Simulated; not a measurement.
Results of the Gaussian-basis code of the program.

C3H7NSi (`C/C=C1\N[SiH2]1`) at its PBE0-D4/def2-TZVP geometry, where that method's forces vanish. Charge 0, multiplicity 1.

```tsv
atom	x (Å)	y (Å)	z (Å)
C1	-0.924	-1.471	-0.987
C2	0.361	-0.824	-0.587
C3	0.447	0.324	0.072
N4	-0.476	1.263	0.594
Si5	1.139	1.661	1.058
H6	-1.086	-2.415	-0.455
H7	-1.779	-0.823	-0.784
H8	-0.933	-1.706	-2.056
H9	1.287	-1.320	-0.855
H10	-1.342	1.003	1.043
H11	1.695	2.924	0.524
H12	1.612	1.384	2.435
```

(1) For each bond, give half the difference of the two atoms' forces along it (eV/Å; positive pushes the atoms apart) under PBE-D4, r2SCAN-D4, B3LYP-D4, ωB97M-V in def2-TZVPP. (Best estimate.)

## Answers

(1) The calculation gave: 
| bond | length (Å) | PBE-D4 | r2SCAN-D4 | B3LYP-D4 | ωB97M-V |
| --- | --- | --- | --- | --- | --- |
| C1–C2 | 1.493 | -0.13 | 0.02 | 0.18 | 0.28 |
| C1–H6 | 1.096 | 0.12 | -0.01 | -0.06 | -0.11 |
| C1–H7 | 1.092 | 0.12 | -0.03 | -0.05 | -0.07 |
| C1–H8 | 1.094 | 0.12 | -0.02 | -0.06 | -0.10 |
| C2–C3 | 1.327 | 0.31 | 0.15 | -0.08 | -0.25 |
| C2–H9 | 1.085 | 0.01 | -0.08 | -0.11 | -0.09 |
| C3–N4 | 1.416 | 0.09 | 0.13 | 0.25 | 0.36 |
| C3–Si5 | 1.800 | 0.06 | -0.03 | 0.15 | 0.23 |
| N4–Si5 | 1.727 | 0.36 | 0.15 | 0.21 | 0.17 |
| N4–H10 | 1.009 | 0.13 | -0.04 | -0.11 | -0.16 |
| Si5–H11 | 1.479 | -0.03 | -0.04 | -0.12 | -0.17 |
| Si5–H12 | 1.481 | -0.03 | -0.05 | -0.11 | -0.15 |

B3LYP here is the variant with VWN-RPA as its local correlation; programs differ in this.

Wall-clock times of runs on this molecule (12 atoms): PBE-D4/def2-TZVPP single point, 2.1 s; PBE0-D4/def2-TZVPP single point, 2.4 s; r2SCAN-D4/def2-TZVPP single point, 4.2 s; B97M-V/def2-TZVPP single point, 8 s; PBE0-D4/def2-TZVP relaxation, 30 s; PBE0-D4/def2-TZVP vibrational analysis, 2.2 min. They ran on 4 threads of Arm Neoverse V2. The hosts were shared, so the times are rough. The program was a development build.
